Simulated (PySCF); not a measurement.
Core levels of `[InH3]`, H$_{3}$In

Molfile (atoms numbered from 1):
```
H3In
     RDKit          3D

  4  3  0  0  0  0  0  0  0  0999 V2000
    0.0372   -0.0529   -0.0754 In  0  0  0  0  0  3  0  0  0  0  0  0
    0.0489    1.6792   -0.0129 H   0  0  0  0  0  0  0  0  0  0  0  0
    1.5321   -0.9290   -0.1051 H   0  0  0  0  0  0  0  0  0  0  0  0
   -1.4715   -0.9051   -0.1086 H   0  0  0  0  0  0  0  0  0  0  0  0
  1  2  1  0
  1  3  1  0
  1  4  1  0
M  END
```

Calculated values (PySCF 2.14 with density-fitted X2C routines): core levels, PBE0/pcJ-1 (dyall-v2z on In), isolated molecule, finite nuclei, structure from PBE0-D3(BJ)/def2-SVP.

Spinor energies are not binding energies: they lack relaxation and carry the functional's self-interaction error, while the splittings of deep shells compare well with spectra.

(1) List the spinor energies −ε of In1 between 25 eV and 9 keV with their spin–orbit splittings (2c X2C, spin–orbit coupling included (SNSO)).

(2) What binding energies does ΔSCF with one localised hole give?

Results:

(1) 
| shell | −ε (eV) | splitting (eV) |
| --- | --- | --- |
| 2s | 4185.2 |  |
| 2p1/2 | 3899.8 | 210.49 |
| 2p3/2 | 3689.3 |  |
| 3s | 804.5 |  |
| 3p1/2 | 689.1 | 38.46 |
| 3p3/2 | 650.6 |  |
| 3d3/2 | 447.2 | 7.76 |
| 3d5/2 | 439.4 |  |
| 4s | 126.21 |  |
| 4p1/2 | 88.01 | 6.75 |
| 4p3/2 | 81.25 |  |

(2) 
| atom | line | binding energy (eV) | −ε less binding energy (eV) | partner line (eV) |
| --- | --- | --- | --- | --- |
| In1 | 3d5/2 | 449.82 | -10.42 | 3d3/2 457.58 |

−ε falls short of the binding energy where the functional's self-interaction lifts the orbital by more than relaxation lowers the ion. The partner line adds the orbital splitting. Absolute values are off by a few eV, shifts between compounds are better.

The PySCF run behind this (4 atoms in its input) took 11 s on one thread of Intel Xeon Platinum 8488C, with a peak memory of 0.63 GiB. The host was shared with other jobs.
